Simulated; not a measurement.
Q: Excited configurations of neutral thorium: one electron is placed in a higher orbital outside [Rn] 6d1 7s2. The ground configuration is [Rn] 6d2 7s2. Method: Dirac Kohn-Sham, PBE, spin-unpolarised, spherical densities, finite nucleus; open shells fill j = l - 1/2 first; Fermi nuclear charge, rms radius 5.7848 fm; computed with a radial shooting solver on a logarithmic mesh with Libxc functionals. Excitation = E - E(ground); binding = E(ion) - E, where the ion is the core of charge +1; n* = 1/sqrt(2 binding) in atomic units, and the quantum defect is n - n*.

outer orbital  excitation (eV)  binding (eV)     n*  quantum defect  eigenvalue (eV)  <r> (bohr)
6f5/2                    5.493         0.942  3.801           2.199           -0.421       16.37
7p1/2                    1.965         4.470  1.745           5.255           -2.396       4.987
7d3/2                    4.884         1.550  2.962           4.038           -0.724       11.00
7f5/2                    5.762         0.673  4.497           2.503           -0.366       27.32

Estimate the row for 5f5/2.

A: excitation (eV) 0.384; binding (eV) 6.051; n* 1.500; quantum defect 3.500; eigenvalue (eV) -1.302; <r> (bohr) 1.778. The Delta-SCF ionisation energy is 6.435 eV (NIST Atomic Spectra Database: 6.307 eV, measured). Self-interaction in the functional shifts the binding energies and quantum defects, so they are the method's values and not measured ones. Spin polarisation and multiplet splitting are left out, so open shells lie too high by an amount that depends on their filling.

Beside tabulated values, note that spin-unpolarised runs miss the spin-polarisation part of the exchange energy of open shells.

Time and hardware: 7 timed runs behind this took 0.24 to 0.4 s of wall time each (median 0.26 s), on one thread (processor not recorded).
